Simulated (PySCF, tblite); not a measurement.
Isomers of C4H11NOSi2. Level: GFN2-xTB in tblite, geometry and Hessian alike; calculated harmonic values, unscaled, isolated species. Against measured fundamentals such values can be off by several per cent, at times by over 20. Modes of hydrogen on silicon can be 10 to 20 % off. One conformer each.

Electronic energies: PBE0/pcSseg-1 single points on the GFN2-xTB geometries (PySCF, gas phase).

```json
{"SMILES": "C=CCN[SiH2]C(=O)[SiH3]", "electronic energy, lowest = 0 (kcal/mol)": "65.8"}
{"SMILES": "C=CCC(=O)[Si@@H](N)[SiH3]", "electronic energy, lowest = 0 (kcal/mol)": "42.2"}
{"SMILES": "CNC(=O)[SiH2]/C=C/[SiH3]", "electronic energy, lowest = 0 (kcal/mol)": "41.8"}
{"SMILES": "O=C[C@@]1([SiH3])C[C@H]1N[SiH3]", "electronic energy, lowest = 0 (kcal/mol)": "54.8"}
{"SMILES": "[H]/N=C\\[C@@H](O[SiH3])[C@H]1C[SiH2]1", "electronic energy, lowest = 0 (kcal/mol)": "63.1"}
{"SMILES": "C#C[SiH2]O[Si@@H](C)NC", "electronic energy, lowest = 0 (kcal/mol)": "0.0"}
{"SMILES": "O=C(C/C=C\\[SiH3])N[SiH3]", "electronic energy, lowest = 0 (kcal/mol)": "27.9"}
```

Task: How do GFN2-xTB zero-point energies change the relative energies?

Result: 
```tsv
SMILES	ZPE (kcal/mol)	of it from modes above 1550 cm⁻¹	electronic (kcal/mol)	with ZPE, lowest = 0 (kcal/mol)	lowest mode (cm⁻¹)	rings
C#C[SiH2]O[Si@@H](C)NC	86.7	48.2	0.0	0.0	10	0
O=C(C/C=C\[SiH3])N[SiH3]	83.5	46.4	27.9	24.7	16	0
CNC(=O)[SiH2]/C=C/[SiH3]	83.9	47.1	41.8	39.0	19	0
C=CCC(=O)[Si@@H](N)[SiH3]	85.1	49.3	42.2	40.7	7	0
O=C[C@@]1([SiH3])C[C@H]1N[SiH3]	83.5	43.9	54.8	51.6	43	1
[H]/N=C\[C@@H](O[SiH3])[C@H]1C[SiH2]1	85.4	45.2	63.1	61.8	34	1
C=CCN[SiH2]C(=O)[SiH3]	83.9	47.3	65.8	63.0	20	0
```

The zero-point energies span 3.2 kcal/mol, from `O=C[C@@]1([SiH3])C[C@H]1N[SiH3]` to `C#C[SiH2]O[Si@@H](C)NC`. The order is unchanged.

Task: And how do the electronic energies of GFN2-xTB itself compare?

Result: `C#C[SiH2]O[Si@@H](C)NC` 0.0; `O=C(C/C=C\[SiH3])N[SiH3]` 19.5; `CNC(=O)[SiH2]/C=C/[SiH3]` 59.3; `C=CCC(=O)[Si@@H](N)[SiH3]` 61.2; `O=C[C@@]1([SiH3])C[C@H]1N[SiH3]` 34.1; `[H]/N=C\[C@@H](O[SiH3])[C@H]1C[SiH2]1` 45.4; `C=CCN[SiH2]C(=O)[SiH3]` 64.9 kcal/mol, lowest = 0. Against the energies above, taken from the same isomer `C#C[SiH2]O[Si@@H](C)NC`, the largest difference is 20.7 kcal/mol.

Wall time of the runs with 19 atoms in the input: PBE0/pcSseg-1 NMR shielding in PySCF (7 runs), 33 to 90 s each. They ran on one thread of various Arm Neoverse processors. The times give a sense of scale. The hosts were shared, so the times are rough.
